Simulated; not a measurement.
Reactions of `[AlH2][CH2][SiH2][SiH3]`.

Isolated molecules relaxed with PBE0-D4/def2-TZVP; ΔE leaves out vibrations. CCSD(T)/CBS is the MP2 limit (def2-TZVPP, def2-QZVPP) plus CCSD(T) − MP2 in def2-TZVPP, frozen cores. This one scheme is used for every species. Double bonds are as drawn, so ΔE can hold a change between cis and trans. Functionals use def2-TZVPP. For Ga, Ge outer-core shells are correlated without core-valence functions, which leaves a few kJ/mol of doubt a bond. Scalar relativity is left out up to krypton. Each species was taken in one conformer, which may not be the lowest.

```
                                                                                                   reaction  PBE0-D4 (eV)  PBE-D4 (eV)  ωB97X-V (eV)  CCSD/CBS(def2) (eV)  CCSD(T)/CBS(def2) (eV)
                        `[AlH2][CH2][SiH2][SiH3]` + `COC(N)(O)F` → `NC(O)(F)O[SiH3]` + `C[SiH2][CH2][AlH2]`         -1.48        -1.38         -1.63                -1.76                   -1.71
                `[AlH2][CH2][SiH2][SiH3]` + `[CH3][GaH][Cl]` → `[AlH2][CH2][SiH3]` + `[SiH3][CH2][GaH][Cl]`          0.14         0.19          0.01                -0.06                   -0.03
                `[AlH2][CH2][SiH2][SiH3]` + `O[Si](F)(Cl)Cl` → `F[Si](Cl)(Cl)O[SiH3]` + `[AlH2][CH2][SiH3]`         -0.80        -0.69         -1.02                -1.11                   -1.04
                             `[AlH2][CH2][SiH2][SiH3]` + `CC/C=C/S` → `CC/C=[CH]/[AlH2]` + `[SiH3][SiH2]CS`          0.32         0.36          0.22                 0.18                    0.22
                       `[AlH2][CH2][SiH2][SiH3]` + `SC1O[SiH2]1` → `[AlH2][CH]1O[SiH2]1` + `[SiH3][SiH2]CS`          0.40         0.40          0.34                 0.29                    0.32
                          `[AlH2][CH2][SiH2][SiH3]` + `C/C(S)=C/O` → `C/[C]([AlH2])=C\O` + `[SiH3][SiH2]CS`          0.20         0.20          0.12                 0.12                    0.15
                                      `[AlH2][CH2][SiH2][SiH3]` + `NCSS` → `NC[S][AlH2]` + `[SiH3][SiH2]CS`         -0.42        -0.36         -0.52                -0.59                   -0.54
                                                      `[AlH2][CH2][SiH2][SiH3]` → `[CH3][Al]([SiH3])[SiH3]`         -0.04        -0.08          0.01                -0.02                    0.01
`[AlH2][CH2][SiH2][SiH3]` + `CC[N]([GeH3])[SiH](C)C` → `C[SiH](C)[N]([GeH3])[SiH2][SiH3]` + `CC[CH2][AlH2]`         -0.54        -0.50         -0.61                -0.67                   -0.64
                                                `[AlH2][CH2][SiH2][SiH3]` + H₂ → `[AlH2][CH2][SiH3]` + SiH₄         -0.01         0.07         -0.18                -0.23                   -0.15
```

Largest T1 diagnostic: 0.015, for `SC1O[SiH2]1`.

Wall-clock times of runs on species here (2 to 22 atoms): PBE-D4/def2-TZVPP single point (24 runs), 0.1 to 13 s each on 2 to 5 threads, plus one NVIDIA H100 GPU for 3 of the runs; CCSD(T)/def2-QZVPP single point (2 runs), 0.15 to 12 s each on 2 threads; PBE0-D4/def2-TZVP relaxation (24 runs), 0.15 s to 3.5 min each on 2 to 5 threads, plus one NVIDIA H100 GPU for 3 of the runs; PBE0-D4/def2-TZVP vibrational analysis (16 runs), 0.15 s to 3.1 min each on 2 to 4 threads, plus one NVIDIA H100 GPU for one of the runs. They ran on various AMD EPYC, Arm Neoverse and Intel Xeon processors (where recorded). Some hosts and some GPUs were shared with other jobs. The program was a development build.
